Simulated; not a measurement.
`C=CC(=O)OCC` + `[OH][GeH2][OH]` → `C[CH2][GeH]([OH])[OH]` + `C=CC(=O)O`  (formal exchange of groups at a C–O bond)

Calculated with an electronic-structure code (gas phase, PBE0-D4/def2-TZVP geometries, no zero-point term in ΔE). CBS: MP2 limit from def2 TZ/QZ plus the TZ coupled-cluster correction, frozen cores. Functionals use def2-TZVPP. B3LYP here is the variant with VWN-RPA as its local correlation; programs differ in this. For Ge outer-core shells are correlated without core-valence functions, which leaves a few kJ/mol of doubt a bond. Scalar relativity is left out up to krypton. Each species was taken in one conformer, which may not be the lowest.

`C=CC(=O)OCC`:

Z-matrix (Å, degrees):
```
C
C 1 1.509
O 1 1.433 2 111.4
H 1 1.091 2 111.1 3 -121.5
H 1 1.091 2 111.4 3 116.3
H 2 1.092 1 110.8 3 -56.6
H 2 1.091 1 110.7 3 64.5
H 2 1.093 1 109.7 3 -176.1
C 3 1.340 1 116.3 2 -84.3
C 9 1.479 3 110.5 1 179.5
O 9 1.204 3 124.1 1 -0.7
C 10 1.325 9 120.6 3 179.7
H 10 1.084 9 117.0 3 -0.3
H 12 1.084 10 120.1 9 0.0
H 12 1.083 10 121.6 9 -180.0
```

`[OH][GeH2][OH]`:

```xyz
7

O     0.177   -1.386   -0.700
Ge   -0.347    0.250   -0.253
O    -0.303    0.466    1.507
H     1.118   -1.449   -0.874
H     0.594    1.270   -0.926
H    -1.823    0.352   -0.623
H     0.585    0.496    1.869
```

`C[CH2][GeH]([OH])[OH]`:

Z-matrix (Å, degrees):
```
C
C 1 1.523
H 1 1.093 2 111.7
H 1 1.092 2 111.2 3 -120.2
H 1 1.093 2 111.2 3 119.8
Ge 2 1.934 1 113.1 3 61.6
H 2 1.093 1 111.2 3 -179.1
H 2 1.093 1 111.6 3 -60.0
O 6 1.784 2 108.0 1 62.7
O 6 1.777 2 106.0 1 179.3
H 6 1.549 2 116.5 1 -58.0
H 9 0.959 6 113.1 2 -141.2
H 10 0.959 6 113.3 2 -167.7
```

`C=CC(=O)O`:

```xyz
9

C    -1.352    0.542    0.067
C    -0.051    0.775   -0.041
C     0.978   -0.279   -0.055
O     2.158   -0.061   -0.153
O     0.480   -1.524    0.052
H    -2.068    1.356    0.073
H    -1.737   -0.467    0.153
H     0.351    1.778   -0.127
H     1.241   -2.121    0.031
```

**Question.** Is it downhill or uphill in electronic energy at CCSD(T)/CBS, and by how much? (An estimate is asked.)

**Answer.** The calculation gave: Downhill: ΔE = -67.4 kJ/mol.

**Question.** What do these levels give: ωB97X-V, B3LYP, MP2/def2-TZVPP, SCS-MP2/def2-TZVPP, CCSD/def2-TZVPP, MP2/CBS(def2)? (Best estimate.)

**Answer.** The program gave: ωB97X-V -58.4, B3LYP -57.9, MP2/def2-TZVPP -70.0, SCS-MP2/def2-TZVPP -64.3, CCSD/def2-TZVPP -64.8, MP2/CBS(def2) -73.4 kJ/mol.

Largest T1 diagnostic among the species: 0.015.

In def2-TZVPP, CCSD(T) changes the Hartree–Fock value by −10.3 kJ/mol (the triples alone add +0.8 kJ/mol) and MP2 changes it by −16.3 kJ/mol.

Wall times of runs on species here (7 to 15 atoms): PBE0-D4/def2-TZVPP single point (4 runs), 0.65 to 2.4 s each on 2 to 4 threads, plus one NVIDIA H100 GPU for 2 of the runs; wB97X-V/def2-TZVPP single point (4 runs), 1.6 to 3.6 s each on 2 to 4 threads, plus one NVIDIA H100 GPU for 2 of the runs; CCSD(T)/def2-TZVPP single point (4 runs), 8.5 to 18 s each on 2 to 4 threads, plus one NVIDIA H100 GPU for 2 of the runs; PBE0-D4/def2-TZVP relaxation (4 runs), 5.5 to 35 s each on 2 to 4 threads, plus one NVIDIA H100 GPU for 2 of the runs; PBE0-D4/def2-TZVP vibrational analysis (2 runs), 27 s each on 2 to 4 threads. They ran on AMD EPYC 7R13 or AMD EPYC 9R45 (where recorded). Some hosts and some GPUs were shared, and the program was a development build.
